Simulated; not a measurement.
Polarisability of the californium ion Cf2+, [Rn] 5f10, at imaginary frequency. Method: scalar-relativistic Kohn-Sham, exchange-only LDA, spin-unpolarised, spherical densities, finite nucleus; Fermi nuclear charge, rms radius 5.84 fm (estimated from 0.836 A^(1/3) + 0.57 fm); computed with a radial shooting solver on a logarithmic mesh with Libxc functionals. Response by self-consistent Sternheimer equations with the Hartree and adiabatic exchange-only LDA kernel, the relativistic mass of each level held fixed and spin-orbit coupling left out.

| w (hartree) | alpha1(iw) (bohr^3) |
|---|---|
| 0.00266 | 11.95 |
| 0.0143 | 11.93 |
| 0.0360 | 11.83 |
| 0.0697 | 11.53 |
| 0.118 | 10.92 |
| 0.186 | 10.01 |
| 0.280 | 8.951 |
| 0.413 | 7.881 |
| 0.605 | 6.751 |
| 0.892 | 5.447 |
| 1.35 | 3.976 |
| 2.12 | 2.521 |
| 3.59 | 1.322 |
| 6.94 | 0.5130 |
| 17.5 | 0.1156 |

Static values: alpha1 = 11.95 bohr^3 (1.770 angstrom^3; uncoupled 31.07). C6 = 84.03, triple-dipole C9 = 615.6 atomic units. One-pole (London) frequency 4 C6 / (3 alpha1^2) = 0.785 hartree, against 0.626 for minus the highest occupied eigenvalue.

Time and hardware: the run behind this took 0.83 s (wall time) on one thread (processor not recorded).
